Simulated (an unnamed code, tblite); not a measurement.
Cost and result up the ladder for GeMe4 (C₄H₁₂Ge) (17 atoms). The state is a singlet with charge 0. Geometry: PBE-D4/def2-SVP.

```csv
atom,x (Å),y (Å),z (Å)
Ge1,0.000,0.000,0.000
C2,-1.121,-0.949,-1.318
H3,-1.089,-2.043,-1.144
H4,-0.765,-0.752,-2.349
H5,-2.176,-0.617,-1.246
C6,-0.077,1.941,-0.347
H7,0.544,2.495,0.385
H8,-1.119,2.312,-0.269
H9,0.297,2.172,-1.364
C10,1.866,-0.622,-0.154
H11,2.515,-0.098,0.576
H12,2.261,-0.427,-1.172
H13,1.934,-1.711,0.041
C14,-0.668,-0.370,1.819
H15,-0.637,-1.457,2.035
H16,-1.716,-0.025,1.930
H17,-0.050,0.152,2.577
```

The unnamed code on 2 threads of AMD EPYC 7R13 on a shared host; xTB runs through tblite. Times are rough, summed over both states, and most runs start from the orbitals of an earlier one. PBE0-D4/def2-TZVP serves as the yardstick here, not as an exact answer. The other state is a triplet.

The xTB rows come from tblite. HOMO above LUMO, or a gap near zero within one spin, warns that the state may not be the lowest or that an electron is smeared out.

xTB has no spin-polarisation term.

```json
{"level": "GFN2-xTB", "functions": "37", "wall time": "–", "vertical triplet (eV)": "8.87", "difference from PBE0-D4/def2-TZVP (eV)": "1.29", "remarks": "–"}
{"level": "GFN1-xTB", "functions": "49", "wall time": "–", "vertical triplet (eV)": "7.49", "difference from PBE0-D4/def2-TZVP (eV)": "-0.08", "remarks": "–"}
{"level": "PBE-D4/def2-TZVP", "functions": "244", "wall time": "27 s", "vertical triplet (eV)": "7.01", "difference from PBE0-D4/def2-TZVP (eV)": "-0.57", "remarks": "gap within one spin near zero (triplet)"}
{"level": "PBE0-D4/def2-TZVP", "functions": "244", "wall time": "41 s", "vertical triplet (eV)": "7.58", "difference from PBE0-D4/def2-TZVP (eV)": "0.00", "remarks": "–"}
{"level": "r2SCAN-D4/def2-TZVP", "functions": "244", "wall time": "43 s", "vertical triplet (eV)": "7.43", "difference from PBE0-D4/def2-TZVP (eV)": "-0.15", "remarks": "–"}
```
